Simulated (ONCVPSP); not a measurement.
Cutoff test, hydrogen, ONCV

```json
{
 "Element": "hydrogen",
 "Generator": "ONCVPSP 4.0.1",
 "Type": "optimised norm-conserving Vanderbilt (ONCV)",
 "Functional": "PBE",
 "Relativity": "scalar-relativistic",
 "Frozen core": "none",
 "Valence charge": "1",
 "Reference configuration": "1s1",
 "Partial waves": "1s: rc 0.80 bohr, ncon 4, nbas 7, qcut 6.5 1/bohr, 2 projectors, debl 1.9 Ha; p scattering state at 0.31 Ha: rc 0.85 bohr, ncon 3, nbas 6, qcut 9.3 1/bohr, 1 projector",
 "Local potential": "polynomial inside 0.55 bohr (lpopt 4, dvloc0 1 Ha)",
 "Core correction": "none"
}
```

Problem. For each optimised wave give the share of its norm inside rc, the residual kinetic energy above qcut (Ha) and the cutoffs (Ha) for errors of 10, 1, 0.1 and 0.01 mHa per electron.

Solution.

```json
{"wave": "1s", "norm inside rc": "0.198", "residual KE": "1.2e-03", "10 mHa": "9.9", "1 mHa": "22.3", "0.1 mHa": "132.1", "0.01 mHa": "181.5"}
{"wave": "s projector 2", "norm inside rc": "0.162", "residual KE": "2.4e-03", "10 mHa": "13.3", "1 mHa": "25.9", "0.1 mHa": "66.7", "0.01 mHa": "232.8"}
{"wave": "p projector 1", "norm inside rc": "0.009", "residual KE": "1.7e-07", "10 mHa": "1.6", "1 mHa": "4.1", "0.1 mHa": "10.4", "0.01 mHa": "21.6"}
```

The occupied waves need 22 Ha and 132 Ha for 1 and 0.1 mHa. Rows with under 1 % of the norm inside rc give no meaningful cutoff.

The ONCVPSP run behind this took 0.78 s (wall time) on one thread (processor not recorded).
